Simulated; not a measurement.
All-electron atom: Mn VIII in [He] 2s2 2p5 3s2 3p6 3d1 (not the ground configuration).

All-electron calculation, non-relativistic Kohn-Sham, PBE, spin-polarised, spherical densities, point nucleus; open shells are filled with parallel spins first. Program: a radial shooting solver on a logarithmic mesh with Libxc functionals.

Energy parts (eV):
part                      energy
total                 -30256.457
kinetic                30237.272
electron-nucleus      -69060.762
Hartree                 9807.937
exchange-correlation   -1240.904

Orbitals (lengths in bohr, moments of r in powers of bohr):
| orbital | occ. | eigenvalue (eV) | <1/r> |
|---|---|---|---|
| 1s up | 1 | -6589.047 | 24.52 |
| 1s down | 1 | -6585.456 | 24.53 |
| 2s up | 1 | -920.0316 | 5.309 |
| 2s down | 1 | -912.8804 | 5.299 |
| 2p up | 3 | -821.2851 | 5.256 |
| 2p down | 2 | -813.2987 | 5.249 |
| 3s up | 1 | -221.4378 | 1.817 |
| 3s down | 1 | -219.1964 | 1.808 |
| 3p up | 3 | -190.4850 | 1.736 |
| 3p down | 3 | -188.1666 | 1.726 |
| 3d up | 1 | -140.0498 | 1.581 |
| 3d down | 0 | -137.5458 | 1.563 |

The highest occupied level is 3d up at -140.05 eV. Virial ratio -V/T = 2.00063. The electron density at the nucleus is 1.063e+04 e/bohr^3. Summed over all electrons, <r^2> = 7.015 bohr^2, which gives a Langevin (diamagnetic) susceptibility term of -5.56 x 10^-6 cm^3/mol. The spin density at the nucleus is -0.777 e/bohr^3 (1s -3.547, 2s 1.857, 3s 0.913), a Fermi contact field of -40.8 T. The density falls to 0.001 e/bohr^3 at r = 2.07 bohr. Spin moment in Bohr magnetons: 2.

Timing: the calculation behind this took 0.09 s (wall time) on one thread (processor not recorded).
